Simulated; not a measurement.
Born–Oppenheimer molecular dynamics of FGeH3O (6 atoms, charge 0, multiplicity 1). It starts at the highest image of a converged band. Of that band: Neighbouring images differ by up to 2.2 eV, so the band resolves the path poorly. A vibrational analysis at the climbing image gives one clearly imaginary mode, 1301i cm⁻¹: a first-order saddle point.

Method: RKS PBE0-D4/def2-SVP.

| Quantity | Value |
| --- | --- |
| ensemble | NVE (velocity Verlet) |
| time step | 0.5 fs |
| steps asked | 200 |
| starting velocities drawn for | 100 K |
| seed | 4368 |

First frame:

```xyz
6
Properties=species:S:1:pos:R:3
Ge 0.230 -0.052 -0.276
F 1.056 0.083 1.564
H 1.686 0.038 0.430
H -0.909 1.011 -0.221
O -0.597 -1.614 -0.320
H -1.542 -1.555 -0.137
```

**Question.** How far do the bonds stretch over the last three quarters of this one trajectory? (Pairs bonded in most of those frames.)

**Answer.** 
```tsv
bond	mean (Å)	spread (Å)	shortest	longest
Ge1–F2	1.779	0.158	1.58	2.02
Ge1–H3	1.581	0.093	1.44	1.79
Ge1–H4	1.571	0.052	1.47	1.70
Ge1–O5	1.772	0.039	1.71	1.85
O5–H6	0.972	0.015	0.94	1.00
```

Mean temperature of the second half: 2361 K. The conserved energy stayed within 0.33 meV per atom of its start (net change -0.15 meV per atom), so the integration is sound. The kinetic energy rose, since the run started high on the potential surface and went downhill. A run of 0.1 ps of so small a system gives no equilibrium averages. The orbitals stay closed-shell, which can raise the energy where a bond breaks towards radicals; this wasn't checked here.

The run took 4.4 min on 1 thread of Intel(R) Xeon(R) 6975P-C (Granite Rapids), on a shared host, peak memory 0.15 GiB.
